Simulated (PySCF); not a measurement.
C₄H₃F₃N₂S₂.
Cartesian coordinates in Å at the GFN2-xTB level; atoms count from 1:
```
atom  x, y, z in Å
C1     3.208    0.538    0.242
S2     2.394   -0.809   -0.662
C3     0.760   -0.414   -0.324
N4     0.382    0.599    0.396
N5    -0.918    0.701    0.518
C6    -1.579   -0.217   -0.093
C7    -3.067   -0.312   -0.099
F8    -3.566   -0.252   -1.345
F9    -3.643    0.662    0.600
F10   -3.495   -1.476    0.418
S11   -0.577   -1.378   -0.940
H12    2.883    1.487   -0.171
H13    4.275    0.398    0.103
H14    2.942    0.473    1.291
```

NICS = −σ at a ghost point: NICS(0) at the centroid of the ring atoms, NICS(1) 1 Å to either side along the normal of their mean plane, zz for the tensor component along that normal. Level: GIAO PBE0/pcSseg-1 (PySCF, non-relativistic, gas phase) on the GFN2-xTB geometry, one conformer.

Ring bond lengths (Å), with Mayer bond orders in brackets: C3–N4 1.299 (1.53), N4–N5 1.310 (1.23), N5–C6 1.286 (1.65), C6–S11 1.752 (1.06), S11–C3 1.759 (1.07).

**Question.** What do the NICS probes read (ppm)?

**Answer.** 
```json
{"ring": "C3–N4–N5–C6–S11", "type": "5-membered ring with 2 N and S; formal bonds all aromatic", "NICS(0)": "-11.1", "NICS(1), two faces": "-11.2 / -11.2", "NICS(1)zz, two faces": "-23.7 / -23.7", "rms pucker (Å)": "0.00", "centre to ring atoms, mean (Å)": "1.25"}
```

**Question.** What can be read from them?

**Answer.** 
- C3–N4–N5–C6–S11: mean NICS(1)zz -23.7 ppm, shielded. The ring is flat and has no four-coordinate atom; by the NICS criterion it is aromatic.

**Question.** And the bond-length index? HOMA = 1 − mean of α(R − Ropt)² over the ring bonds, with Krygowski's 1993 parameters (CN: Ropt 1.334 Å, α 93.52 Å⁻²; CS: Ropt 1.677 Å, α 94.09 Å⁻²; NN: Ropt 1.309 Å, α 130.33 Å⁻²).

**Answer.** 
- C3–N4–N5–C6–S11: HOMA 0.70; the largest term is that of S11–C3, α(R − Ropt)² = 0.63. The geometric and the magnetic index point the same way.

**Question.** How shielded are the nuclei of the rings and their hydrogens (means over atoms taken as equivalent)?

**Answer.** 
| atoms | environment | σ isotropic (ppm) |
| --- | --- | --- |
| C3 | substituted aromatic carbon | 5.6 |
| N4 | pyridine-type nitrogen | -100.8 |
| N5 | pyridine-type nitrogen | -145.2 |
| C6 | substituted aromatic carbon | 27.4 |
| S11 | thiophene-type sulfur | 215.5 |

Time: 52 s of wall time; peak memory 0.93 GiB. Hardware: an Arm Neoverse V1 with one thread (shared host). This is the whole shielding run at PBE0/pcSseg-1, SCF included.
